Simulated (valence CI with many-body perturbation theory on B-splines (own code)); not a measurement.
Level structure of Ac LVII

Computed by valence CI with perturbative core correlation (CI+MBPT): five valence electrons over a frozen Dirac-Fock core [Ar] 3d10, a basis of 9 s, 9 p, 8 d, 6 f, 3 g, 1 h functions for each j, with the one-electron correlation potential Σ1, the two-electron term Σ2, the three-electron term Σ3, Breit, model QED; selected CI, second order for the rest (own B-spline code, finite nucleus).

No measured spectrum was set against this ion. As an estimate, large intervals hold to a few tenths of a per cent, small ones and those within an open d or f shell to about a per cent. Among the levels kept, up to 350 cm⁻¹ of a level comes from second order outside the variational space, and about a tenth of that is noise between levels of different J, which matters for small intervals.

Levels 1 to 45 of 49, with energies above the lowest level, (4s^2 4p1/2^2 4p3/2) J=3/2. "Leading %" is the weight of the configuration and term that name the level; weights of strongly mixed levels are sums over their largest components and can fall short. In the jj column 3d3/2^4 stands for four electrons in 3d with j = 3/2. Lifetimes count E1, E2, E3, M1 and M2 decay at the calculated energies, and are blank where another channel may lead or the interval is too uncertain; long ones can be off by a factor of two.

```csv
No.,Configuration,Term,J,E (eV),Leading %,g,Lifetime,Leading jj
1,4s²4p³,²P°,3/2,0.00,48,1.342,,4s^2 4p1/2^2 4p3/2 (100 %)
2,4s²4p²4d,²D,3/2,208.81,41,0.784,26.2 ps,4s^2 4p1/2^2 4d3/2 (99 %)
3,4s²4p³,⁴S°,3/2,249.95,55,1.458,6.71 ns,4s^2 4p1/2 4p3/2^2 (99 %)
4,4s²4p³,²D°,5/2,256.91,99,1.192,24.2 ns,4s^2 4p1/2 4p3/2^2 (99 %)
5,4s²4p³,²P°,1/2,265.93,99,0.654,10.8 ns,4s^2 4p1/2 4p3/2^2 (99 %)
6,4s²4p²4d,²D,5/2,271.60,34,1.199,1.78 ps,4s^2 4p1/2^2 4d5/2 (98 %)
7,4s4p⁴,⁴P,5/2,389.94,68,1.465,1.79 ps,4s 4p1/2^2 4p3/2^2 (96 %)
8,4s4p⁴,²S,1/2,409.84,60,2.048,808 fs,4s 4p1/2^2 4p3/2^2 (94 %)
9,4s4p⁴,²P,3/2,411.82,44,1.177,430 fs,4s 4p1/2^2 4p3/2^2 (90 %)
10,4s²4p²4d,⁴F,5/2,457.40,46,0.959,40.0 ps,4s^2 4p1/2 4p3/2 4d3/2 (99 %)
11,4s²4p²4d,⁴F,3/2,458.43,39,0.899,3.76 ps,4s^2 4p1/2 4p3/2 4d3/2 (98 %)
12,4s²4p²4d,⁴D,1/2,458.51,80,0.190,38.6 ps,4s^2 4p1/2 4p3/2 4d3/2 (99 %)
13,4s²4p²4d,²G,7/2,464.69,53,1.023,244 ps,4s^2 4p1/2 4p3/2 4d3/2 (98 %)
14,4s²4p²4d,²D,5/2,483.89,37,1.159,187 fs,4s^2 4p1/2 4p3/2 4d3/2 (95 %)
15,4s²4p²4d,²D,3/2,486.47,35,1.194,136 fs,4s^2 4p1/2 4p3/2 4d3/2 (91 %)
16,4s²4p²4d,²P,1/2,487.58,38,1.695,169 fs,4s^2 4p1/2 4p3/2 4d3/2 (95 %)
17,4s²4p²4f,²F°,5/2,501.35,40,0.847,2.15 ps,4s^2 4p1/2^2 4f5/2 (98 %)
18,4s²4p²4d,⁴D,7/2,510.68,48,1.307,572 ps,4s^2 4p1/2 4p3/2 4d5/2 (100 %)
19,4s²4p³,²P°,3/2,517.15,51,1.312,2.00 ns,4s^2 4p3/2^3 (99 %)
20,4s²4p²4d,²G,9/2,518.67,63,1.184,147 ns,4s^2 4p1/2 4p3/2 4d5/2 (99 %)
21,4s²4p²4d,²P,3/2,519.19,46,1.343,2.44 ps,4s^2 4p1/2 4p3/2 4d5/2 (97 %)
22,4s²4p²4f,²F°,7/2,520.24,35,1.138,3.20 ps,4s^2 4p1/2^2 4f7/2 (98 %)
23,4s²4p²4d,²F,5/2,521.78,36,1.118,2.50 ps,4s^2 4p1/2 4p3/2 4d5/2 (97 %)
24,4s²4p²4d,⁴P,5/2,535.26,38,1.281,641 fs,4s^2 4p1/2 4p3/2 4d5/2 (96 %)
25,4s²4p²4d,²F,7/2,536.66,63,1.129,887 fs,4s^2 4p1/2 4p3/2 4d5/2 (97 %)
26,4s²4p²4d,²D,3/2,540.04,60,0.934,1.30 ps,4s^2 4p1/2 4p3/2 4d5/2 (98 %)
27,4s²4p²4d,²P,1/2,541.98,56,1.213,1.01 ps,4s^2 4p1/2 4p3/2 4d5/2 (97 %)
28,4s4p³4d,⁴D°,5/2,595.60,29,1.258,12.4 ps,4s 4p1/2^2 4p3/2 4d3/2 (97 %)
29,4s4p³4d,⁴D°,3/2,596.45,28,1.272,6.00 ps,4s 4p1/2^2 4p3/2 4d3/2 (97 %)
30,4s4p³4d,⁴P°,1/2,596.77,47,2.363,14.8 ps,4s 4p1/2^2 4p3/2 4d3/2 (98 %)
31,4s4p³4d,⁴F°,7/2,602.57,23,1.246,12.0 ps,4s 4p1/2^2 4p3/2 4d3/2 (94 %)
32,4s4p³4d,²D°,3/2,614.45,31,1.002,788 fs,4s 4p1/2^2 4p3/2 4d3/2 (90 %)
33,4s4p³4d,²F°,5/2,622.60,34,0.921,372 fs,4s 4p1/2^2 4p3/2 4d3/2 (94 %)
34,4s4p³4d,⁴D°,1/2,622.70,46,0.545,472 fs,4s 4p1/2^2 4p3/2 4d3/2 (95 %)
35,4s4p⁴,⁴P,3/2,646.58,77,1.552,558 fs,4s 4p1/2 4p3/2^3 (94 %)
36,4s4p³4d,⁴F°,9/2,647.62,49,1.344,22.7 ps,4s 4p1/2^2 4p3/2 4d5/2 (98 %)
37,4s4p⁴,²D,5/2,657.98,67,1.305,545 fs,4s 4p1/2 4p3/2^3 (94 %)
38,4s4p³4d,⁴D°,5/2,659.79,30,1.376,1.26 ps,4s 4p1/2^2 4p3/2 4d5/2 (97 %)
39,4s4p³4d,²F°,7/2,666.68,32,1.252,1.29 ps,4s 4p1/2^2 4p3/2 4d5/2 (92 %)
40,4s4p³4d,²D°,3/2,667.64,35,1.127,1.58 ps,4s 4p1/2^2 4p3/2 4d5/2 (92 %)
41,4s²4p4d²,⁴G°,5/2,671.63,50,0.757,479 fs,4s^2 4p1/2 4d3/2^2 (95 %)
42,4s4p⁴,²P,1/2,671.92,59,1.360,243 fs,4s 4p1/2 4p3/2^3 (92 %)
43,4s4p⁴,²P,3/2,673.25,44,1.080,247 fs,4s 4p1/2 4p3/2^3 (91 %)
44,4s4p³4d,⁴D°,7/2,675.64,30,1.201,489 fs,4s 4p1/2^2 4p3/2 4d5/2 (93 %)
45,4s4p³4d,²P°,1/2,681.68,48,0.674,1.26 ps,4s 4p1/2^2 4p3/2 4d5/2 (96 %)
```

The ionisation energy to 4s²4p² ³P0 of the next ion comes out as 3481.6 eV (NIST: 3479 ± 5 eV (theoretical)). All 49 levels together are meant to be complete up to 712.45 eV.

Cost: the calculation behind this needed 3.7 min (wall time) on one thread of Arm Neoverse V1. The host was shared with other jobs, which can slow a run.
